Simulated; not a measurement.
Values are calculated unless marked as measured or tabulated.
Q: The table gives one normalised radial function P(r) = r R(r) (large component) of Hs13+ in [Rn] 5f9 (r in bohr). Level of theory: Dirac Kohn-Sham, BLYP, spin-unpolarised, spherical densities, finite nucleus; open shells fill j = l - 1/2 first; Fermi nuclear charge, rms radius 5.97 fm (estimated from 0.836 A^(1/3) + 0.57 fm) (a radial shooting solver on a logarithmic mesh with Libxc functionals).

r            P
0.0006167   0.0000
0.0008225   0.0000
0.001088    0.0000
0.001452    0.0000
0.001921    0.0000
0.002562    0.0000
0.003389    0.0000
0.004521    0.0000
0.005981    0.0001
0.007978    0.0003
0.01056     0.0007
0.01408     0.0019
0.01863     0.0048
0.02484     0.0122
0.03287     0.0289
0.04384     0.0669
0.05801     0.1407
0.07737     0.2748
0.1024      0.4652
0.1365      0.6732
0.1807      0.7582
0.241       0.5463
0.3188     -0.0186
0.4252     -0.7680
0.5626     -1.2618
0.7504     -1.2488
0.9929     -0.8488
1.324      -0.3843
1.752      -0.1115
2.337      -0.0168
3.092      -0.0012

Which n and l does it have? It may be an empty orbital.

A: n = 5, l = 3: the number of nodes gives n - l - 1 = 1, the rise at small r points to l (for j = l - 1/2 the large component starts outside the nucleus as r^gamma with gamma = sqrt(l^2 - (Z/c)^2) = 2.89 and the r^(l+1) term takes over further out; the orbital of l - 1 with the same j starts with the same power, but with a larger coefficient, and does not steepen), and the extent must fit the shell. The curve is that of 5f5/2; the two j differ most near the nucleus, where j = l - 1/2 has the larger amplitude, and in heavy atoms j = l - 1/2 is also the more compact. 5f5/2: eigenvalue -278.36 eV, 1 radial node at r = 0.316 bohr, <r> = 0.723 bohr, 90 % of the charge inside 1.07 bohr.

Cost: the calculation behind this took 0.17 s (wall time) on one thread (processor not recorded).
